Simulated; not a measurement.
Sr II, 37 electrons, occupied as [Kr] 6s1 (not the ground configuration).

Calculated with a radial shooting solver on a logarithmic mesh with Libxc functionals: scalar-relativistic Kohn-Sham, PBE, spin-polarised, spherical densities, finite nucleus; open shells are filled with parallel spins first (spin-orbit coupling, left out, can overturn this in heavy ions); Fermi nuclear charge, rms radius 4.224 fm.

Energy parts (hartree):
| part | energy |
|---|---|
| total | -3179.04418 |
| kinetic | 3260.01407 |
| electron-nucleus | -7643.02064 |
| Hartree | 1308.66792 |
| exchange-correlation | -104.70554 |

Orbitals (lengths in bohr, moments of r in powers of bohr; r(90%) holds 90 % of the orbital's charge):
orbital  occ.  eigenvalue (hartree)  r(90%)       <r^4>
1s up       1             -586.0413  0.0701  0.00001103
1s down     1             -586.0411  0.0701  0.00001103
2s up       1             -79.66911   0.267    0.002122
2s down     1             -79.66899   0.267    0.002122
2p up       3             -70.83110   0.245    0.001528
2p down     3             -70.83098   0.245    0.001528
3s up       1             -12.62948   0.730      0.1212
3s down     1             -12.62926   0.730      0.1212
3p up       3              -9.77697   0.757      0.1399
3p down     3              -9.77673   0.757      0.1399
3d up       5              -5.06787   0.808      0.1871
3d down     5              -5.06761   0.808      0.1870
4s up       1              -1.86045    1.98       6.655
4s down     1              -1.85932    1.98       6.641
4p up       3              -1.19251    2.32       12.38
4p down     3              -1.19097    2.32       12.32
5s up       0              -0.37113    5.45       375.6
5s down     0              -0.35871    5.09       284.9
5p up       0              -0.25312    7.22        1094
6s up       1              -0.16294    10.8        6084

The highest occupied level is 6s up at -4.434 eV. The configuration is held as typed, so some empty levels lie below it. The spin density at the nucleus is 2.364 e/bohr^3 (1s 0.013, 2s 0.004, 3s -0.003, 4s -0.035, 6s 2.384). The density falls to 0.001 e/bohr^3 at r = 3.44 bohr. The electron density at the nucleus is 6.198e+04 e/bohr^3 (large components only).

The run behind this took 0.24 s on one thread (processor not recorded).
